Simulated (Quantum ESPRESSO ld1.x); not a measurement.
Values are calculated unless marked as measured or tabulated.
Species: the protactinium ion Pa76+. Configuration: [Ne] 3s2 3p3. Level of theory: Dirac Kohn-Sham, LDA (Slater exchange, VWN5 correlation), spin-unpolarised, spherical densities, point nucleus; open shells fill j = l - 1/2 first (ld1.x of Quantum ESPRESSO 7.5).

Unscreened Slater integrals over Kohn-Sham orbitals (cm^-1). Large and small components are both included. Empty in this configuration: 3d3/2, 3d5/2, 4p1/2, 4p3/2, 4s1/2.

F0(4p3/2,4p3/2): 716640
F2(4p3/2,4p3/2): 363320
F0(4p3/2,4p1/2): 742640
G2(4p3/2,4p1/2): 356360
F0(4p3/2,4s1/2): 731370
G1(4p3/2,4s1/2): 478020
F0(4p3/2,3d5/2): 902430
F2(4p3/2,3d5/2): 275910
G1(4p3/2,3d5/2): 85881
G3(4p3/2,3d5/2): 89221
F0(4p3/2,3d3/2): 909510
F2(4p3/2,3d3/2): 270300
G1(4p3/2,3d3/2): 85822
G3(4p3/2,3d3/2): 87202
F0(4p1/2,4p1/2): 773730
F0(4p1/2,4s1/2): 760010
G1(4p1/2,4s1/2): 489250
F0(4p1/2,3d5/2): 958060
G3(4p1/2,3d5/2): 99602
F0(4p1/2,3d3/2): 966110
G1(4p1/2,3d3/2): 97285
F0(4s1/2,4s1/2): 748210
F0(4s1/2,3d5/2): 929730
G2(4s1/2,3d5/2): 91721
F0(4s1/2,3d3/2): 936740
G2(4s1/2,3d3/2): 90544
F0(3d5/2,3d5/2): 1554200
F2(3d5/2,3d5/2): 810810
F4(3d5/2,3d5/2): 526390
F0(3d5/2,3d3/2): 1581000
F2(3d5/2,3d3/2): 818150
G2(3d5/2,3d3/2): 791060
G4(3d5/2,3d3/2): 513160
F0(3d3/2,3d3/2): 1610000
F2(3d3/2,3d3/2): 828070

The calculation behind this took 0.65 s (wall time) on one thread (processor not recorded).
